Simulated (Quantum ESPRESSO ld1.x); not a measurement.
The run below uses ld1.x (Quantum ESPRESSO 7.5).

```
 &input
    atom='Pa',
    iswitch=1,
    rel=1,
    lsd=1,
    dft='SLA-VWN',
    config='[Ne] 3s2 3p1',
    verbosity='high',
    prefix='ld1',
    max_out_wfc=37,
    file_charge='ld1.rho',
 /
```

It prints:

```
     Program LD1 v.7.5 starts

     --------------------------- All-electron run ----------------------------

     scalar relativistic calculation

     atomic number is 91.00
     dft =SLA-VWN   lsd =1 sic =0 latt =0  beta=0.20 tr2=1.0E-14
     Exchange-correlation= SLA-VWN
                           (   1   2   0   0   0   0   0)
     mesh =2141 r(mesh) = 100.39782 a.u. xmin = -8.00 dx = 0.00800
     1 Ry =  13.60569312 eV, c = 137.03599908

     n l     nl                  e(Ry)          e(Ha)          e(eV)
     1 0     1S 1( 1.00)   -8858.331122607   -4429.165561304-120523.7348361
     2 0     2S 1( 1.00)   -2075.275479347   -1037.637739673 -28235.5613177
     2 1     2P 1( 3.00)   -1820.770245811    -910.385122905 -24772.8412120
     3 0     3S 1( 1.00)    -844.008393721    -422.004196860 -11483.3191982
     3 1     3P 1( 1.00)    -770.484049079    -385.242024540 -10482.9695279
     1 0     1S 2( 1.00)   -8857.916686347   -4428.958343174-120518.0961435
     2 0     2S 2( 1.00)   -2074.907707759   -1037.453853880 -28230.5575303
     2 1     2P 2( 3.00)   -1820.321532742    -910.160766371 -24766.7361597
     3 0     3S 2( 1.00)    -842.634353846    -421.317176923 -11464.6244333
     3 1     3P 2( 0.00)    -769.121371439    -384.560685720 -10464.4293541

     final scf error:  8.5E-15 reached in  12 iterations

     Etot =  -37790.929476 Ry,  -18895.464738 Ha, -514171.789286 eV
     Total magnetization:    1.00 Bohr mag.

     Ekin =   46610.370111 Ry,   23305.185056 Ha,  634166.392086 eV
     Encl =  -86698.988240 Ry,  -43349.494120 Ha,-1179599.828068 eV
     Eh   =    2665.804573 Ry,    1332.902287 Ha,   36270.118952 eV
     Exc  =    -368.115921 Ry,    -184.057961 Ha,   -5008.472255 eV

     normalization and overlap integrals

     s(1S/1S) =  1.000000  <r> =   0.0139  <r2> =    0.0003  r(max) =   0.0083
     s(1S/2S) = -0.053230
     s(1S/3S) = -0.024972
     s(2S/2S) =  1.000000  <r> =   0.0576  <r2> =    0.0039  r(max) =   0.0487
     s(2S/3S) = -0.016560
     s(2P/2P) =  1.000000  <r> =   0.0533  <r2> =    0.0035  r(max) =   0.0415
     s(2P/3P) = -0.012651
     s(3S/3S) =  1.000000  <r> =   0.1397  <r2> =    0.0223  r(max) =   0.1323
     s(3P/3P) =  1.000000  <r> =   0.1405  <r2> =    0.0228  r(max) =   0.1333
     s(1S/1S) =  1.000000  <r> =   0.0139  <r2> =    0.0003  r(max) =   0.0083
     s(1S/2S) = -0.053234
     s(1S/3S) = -0.024969
     s(2S/2S) =  1.000000  <r> =   0.0576  <r2> =    0.0039  r(max) =   0.0487
     s(2S/3S) = -0.016559
     s(2P/2P) =  1.000000  <r> =   0.0533  <r2> =    0.0035  r(max) =   0.0415
     s(2P/3P) = -0.012649
     s(3S/3S) =  1.000000  <r> =   0.1397  <r2> =    0.0223  r(max) =   0.1323
     s(3P/3P) =  1.000000  <r> =   0.1405  <r2> =    0.0229  r(max) =   0.1333

     ------------------------ End of All-electron run ------------------------
```

Run on one thread of a shared host, so times are rough (Intel(R) Xeon(R) Processor @ 2.60GHz): 0.56 s of CPU time, 0.59 s wall, 12 iterations on 2141 mesh points.
